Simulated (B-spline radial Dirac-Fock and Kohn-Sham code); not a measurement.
**X-ray scattering factor of Am³⁸⁺**

System: Am³⁸⁺ in the configuration 1s2 2s2 2p6 3s2 3p6 3d10 4s2 4p6 4d10 4f11.

Method: Dirac-Fock densities. Computed with a radial B-spline solver. f₀ is the Fourier transform of the spherical electron density, S the Waller-Hartree incoherent function, and s = sin θ/λ. The electron scattering factor follows from the Mott-Bethe formula f_e = 0.023934 Å⁻¹·(Z − f₀)/s².

| s (Å⁻¹) | f₀ | S | f_e (Å) |
| --- | --- | --- | --- |
| 0 | 57.000 | 0.000 | – |
| 0.05 | 56.931 | 0.049 | 364.454 |
| 0.1 | 56.726 | 0.194 | 91.604 |
| 0.15 | 56.387 | 0.434 | 41.074 |
| 0.2 | 55.917 | 0.765 | 23.385 |
| 0.25 | 55.321 | 1.182 | 15.195 |
| 0.3 | 54.605 | 1.680 | 10.742 |
| 0.35 | 53.776 | 2.252 | 8.054 |
| 0.4 | 52.843 | 2.890 | 6.306 |
| 0.45 | 51.815 | 3.587 | 5.104 |
| 0.5 | 50.701 | 4.335 | 4.241 |
| 0.6 | 48.257 | 5.950 | 3.108 |
| 0.7 | 45.597 | 7.671 | 2.413 |
| 0.8 | 42.808 | 9.442 | 1.952 |
| 0.9 | 39.971 | 11.217 | 1.626 |
| 1 | 37.161 | 12.960 | 1.384 |
| 1.1 | 34.440 | 14.649 | 1.198 |
| 1.2 | 31.859 | 16.270 | 1.049 |
| 1.4 | 27.256 | 19.291 | 0.827 |
| 1.6 | 23.502 | 22.039 | 0.668 |
| 1.8 | 20.584 | 24.562 | 0.550 |
| 2 | 18.384 | 26.902 | 0.458 |
| 2.5 | 14.957 | 32.053 | 0.307 |
| 3 | 12.824 | 36.209 | 0.219 |
| 3.5 | 10.980 | 39.426 | 0.164 |
| 4 | 9.283 | 41.914 | 0.128 |
| 5 | 6.739 | 45.526 | 0.084 |
| 6 | 5.379 | 48.068 | 0.060 |

f₀ starts at the number of electrons, 57, and has fallen to half at s ≈ 1.35 Å⁻¹. The sum of ⟨r²⟩ over the electrons is 3.726 bohr². For an ion f_e diverges as s goes to zero, because of the net charge.
